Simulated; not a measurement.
Results of a calculation; reference values are marked as such.
Species: the xenon ion Xe3+. Configuration: [Kr] 4d10 5s2 5p3. Code: a radial shooting solver on a logarithmic mesh with Libxc functionals. Model: scalar-relativistic Kohn-Sham, exchange-only B88, spin-polarised, spherical densities, finite nucleus; open shells are filled with parallel spins first (spin-orbit coupling, left out, can overturn this in heavy ions); Fermi nuclear charge, rms radius 4.7859 fm.

Unscreened Slater integrals over Kohn-Sham orbitals (eV). They are taken over the spin-up orbitals. Empty in this configuration: 6s.

integral     value
F0(5p,5p)   12.163
F2(5p,5p)   6.6379
F0(5p,5s)   12.938
G1(5p,5s)   8.7126
F0(5p,4d)   15.081
F2(5p,4d)   4.3809
G1(5p,4d)   1.3612
G3(5p,4d)   1.2856
F0(5p,4p)   15.319
F2(5p,4p)   3.8380
G0(5p,4p)  0.76126
G2(5p,4p)  0.98162
F0(5p,6s)   7.7801
G1(5p,6s)  0.80024
F0(5s,5s)   13.944
F0(5s,4d)   16.950
G2(5s,4d)   2.0835
F0(5s,4p)   17.272
G1(5s,4p)   1.2678
F0(5s,6s)   7.9568
G0(5s,6s)  0.47951
F0(4d,4d)   28.030
F2(4d,4d)   14.207
F4(4d,4d)   9.4445
F0(4d,4p)   29.807
F2(4d,4p)   15.187
G1(4d,4p)   19.334
G3(4d,4p)   12.004
F0(4d,6s)   8.5648
G2(4d,6s)  0.36801
F0(4p,4p)   31.978
F2(4p,4p)   16.787
F0(4p,6s)   8.6389
G1(4p,6s)  0.26278
F0(6s,6s)   6.4578

Derived for the open shells (J is the average intra-shell exchange parameter used in DFT+U). 5p: J = F2/5 = 1.328 eV.

Time and hardware: the calculation behind this took 0.18 s of wall time on one thread (processor not recorded).
